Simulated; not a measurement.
Cd, 48 electrons, occupied as [Kr] 4d10 5s2.

Method: scalar-relativistic Kohn-Sham, Wu-Cohen GGA, spin-polarised, spherical densities, finite nucleus; Fermi nuclear charge, rms radius 4.6087 fm; computed with a radial shooting solver on a logarithmic mesh with Libxc functionals.

Energy parts (Ry):
part                        energy
total                 -11187.62142
kinetic                11640.83637
electron-nucleus      -27051.47912
Hartree                 4530.16309
exchange-correlation    -307.14176

Orbitals (lengths in bohr, moments of r in powers of bohr; r(max) is where P^2 peaks):
orbital  occ.  eigenvalue (Ry)     <r^2>      <r>   r(max)
1s          2        -1949.229  0.001250  0.03040  0.01968
2s          2        -289.3871   0.02044   0.1317   0.1113
2p          6        -259.7310   0.01611   0.1149  0.08897
3s          2        -53.92198    0.1470   0.3585   0.3239
3p          6        -44.19044    0.1481   0.3572   0.3171
3d         10        -28.93733    0.1334   0.3348   0.2657
4s          2         -7.78005    0.8752   0.8787   0.7949
4p          6         -4.91887     1.056   0.9599   0.8448
4d         10         -0.86166     2.039    1.291   0.9807
5s          2         -0.41937     9.541    2.869    2.326

The highest occupied level is 5s at -5.706 eV. The electron density at the nucleus is 1.636e+05 e/bohr^3 (large components only). Summed over all electrons, <r^2> = 50.21 bohr^2, which gives a Langevin (diamagnetic) susceptibility term of -39.8 x 10^-6 cm^3/mol.

Run time: the calculation behind this took 0.16 s of wall time on one thread (processor not recorded).
